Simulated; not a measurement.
Reactions of B2Cl4 (`ClB(Cl)B(Cl)Cl`).

Isolated molecules relaxed with PBE0-D4/def2-TZVP; ΔE leaves out vibrations. CCSD(T)/CBS is the MP2 limit (def2-TZVPP, def2-QZVPP) plus CCSD(T) − MP2 in def2-TZVPP, frozen cores. This one scheme is used for every species. Functionals use def2-TZVPP. def2 core potentials past Kr. For Br, Ge, I, In outer-core shells are correlated without core-valence functions, which leaves a few kJ/mol of doubt a bond. Scalar relativity is left out up to krypton. Each species was taken in one conformer, which may not be the lowest.

```json
{"reaction": "`ClB(Cl)B(Cl)Cl` + `FC(F)(F)S` → `SB(Cl)Cl` + `FC(F)(F)B(Cl)Cl`", "HF/CBS(def2) (kJ/mol)": "-112", "B2PLYP (kJ/mol)": "-117"}
{"reaction": "`ClB(Cl)B(Cl)Cl` + `C[CH2][InH][OH]` → `[OH][InH][B](Cl)Cl` + `CCB(Cl)Cl`", "HF/CBS(def2) (kJ/mol)": "-45", "B2PLYP (kJ/mol)": "-42"}
{"reaction": "`ClB(Cl)B(Cl)Cl` + HBr → `ClB(Cl)Br` + `ClBCl`", "HF/CBS(def2) (kJ/mol)": "-81", "B2PLYP (kJ/mol)": "-80"}
{"reaction": "`ClB(Cl)B(Cl)Cl` + `[SiH3][O][GeH3]` → `[SiH3]OB(Cl)Cl` + `Cl[B](Cl)[GeH3]`", "HF/CBS(def2) (kJ/mol)": "-92", "B2PLYP (kJ/mol)": "-100"}
{"reaction": "`ClB(Cl)B(Cl)Cl` + `CNNC` → 2 `CNB(Cl)Cl`", "HF/CBS(def2) (kJ/mol)": "-437", "B2PLYP (kJ/mol)": "-430"}
{"reaction": "`ClB(Cl)B(Cl)Cl` + HI → `ClB(Cl)I` + `ClBCl`", "HF/CBS(def2) (kJ/mol)": "-61", "B2PLYP (kJ/mol)": "-65"}
{"reaction": "`ClB(Cl)B(Cl)Cl` + `C#CC#C` → 2 `C#CB(Cl)Cl`", "HF/CBS(def2) (kJ/mol)": "-106", "B2PLYP (kJ/mol)": "-94"}
{"reaction": "`ClB(Cl)B(Cl)Cl` + `F[C](F)(F)[GeH3]` → `FC(F)(F)B(Cl)Cl` + `Cl[B](Cl)[GeH3]`", "HF/CBS(def2) (kJ/mol)": "-13", "B2PLYP (kJ/mol)": "-15"}
```

(1) Give the CCSD(T)/CBS values in the same order. (An estimate is asked.)

Largest T1 diagnostic: 0.016, for `[OH][InH][B](Cl)Cl`.

Answers

(1) The program gave: -115, -43, -78, -104, -429, -65, -94, -18 kJ/mol.

Wall-clock times of runs on species here (2 to 12 atoms): PBE0-D4/def2-TZVPP single point (20 runs), 0.35 to 3.9 s each; MP2/def2-QZVPP single point (15 runs), 6 to 35 s each; PBE0-D4/def2-TZVP relaxation (20 runs), 2 s to 1.8 min each; PBE0-D4/def2-TZVP vibrational analysis (20 runs), 3.5 s to 3.8 min each. They ran on 2 to 4 threads of various AMD EPYC, Arm Neoverse and Intel Xeon processors (where recorded). Some hosts were shared with other jobs. The program was a development build.
